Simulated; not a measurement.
Energy profile

The step: CH₅AlClN ([CH3][Al]([NH2])[Cl]) + H₂ → CH₄AlCl ([CH3][AlH][Cl]) + NH₃ (still joined by a long Al–N bond); bonds formed: Al1–H6, N2–H5; bonds broken: H5–H6; bonds weakened to dative contacts: Al1–N2 (atoms numbered as in the saddle structure below).

```tsv
atom	x (Å)	y (Å)	z (Å)
Al1	-0.3500	0.3182	0.3427
N2	1.4964	0.1859	0.7062
C3	-1.0068	-0.2200	-1.3985
Cl4	-1.2328	1.8851	1.4547
H5	0.6777	-0.7697	1.3225
H6	-0.2672	-1.0977	1.4600
H7	2.1701	-0.1480	0.0307
H8	1.9428	0.8197	1.3552
H9	-2.0747	-0.4527	-1.3682
H10	-0.8709	0.5832	-2.1299
H11	-0.4847	-1.1043	-1.7754
```

Electronic energies by CCSD(T) at an estimated basis limit (MP2 extrapolated from triple and quadruple zeta, plus CCSD(T) − MP2 in triple zeta), on PBE0-D4/def2-TZVP structures; CH7AlClN, closed shell; no counterpoise correction. Computed with an electronic-structure code (basis: def2-TZVPP and def2-QZVPP); correlated methods freeze the cores. Extrapolation: Hartree–Fock as exp(−7.88 √X), correlation as X^−2.97.

Problem. Give the profile in kcal/mol, counted from the separated reactants. (Judge from chemistry; the value comes from the calculation.)

Solution. Computed:
```json
{"point": "separated: CH5AlClN (linked as [CH3][Al]([NH2])[Cl]; Al1, N2, C3, Cl4, H7, H8, H9, H10, H11; singlet) + H2 (H5, H6; singlet)", "kcal/mol": "0.00"}
{"point": "start structure", "kcal/mol": "-0.95"}
{"point": "saddle", "kcal/mol": "21.43"}
{"point": "end structure", "kcal/mol": "-11.81"}
{"point": "separated: CH4AlCl (linked as [CH3][AlH][Cl]; Al1, C3, Cl4, H6, H9, H10, H11; singlet) + NH3 (N2, H5, H7, H8; singlet)", "kcal/mol": "19.08"}
```

The T1 diagnostic stays at or below 0.010.

For scale, one of the runs: CCSD(T)/def2-TZVPP, 244 basis functions, launched by `dft run in.yaml --threads 4 --pin off --events-out ev --progress --plain --max-ram 9574MiB`. Time: 100 s of wall clock on 4 CPU threads of an Arm Neoverse V1; the host was shared. Peak host memory: 4.6 GiB.
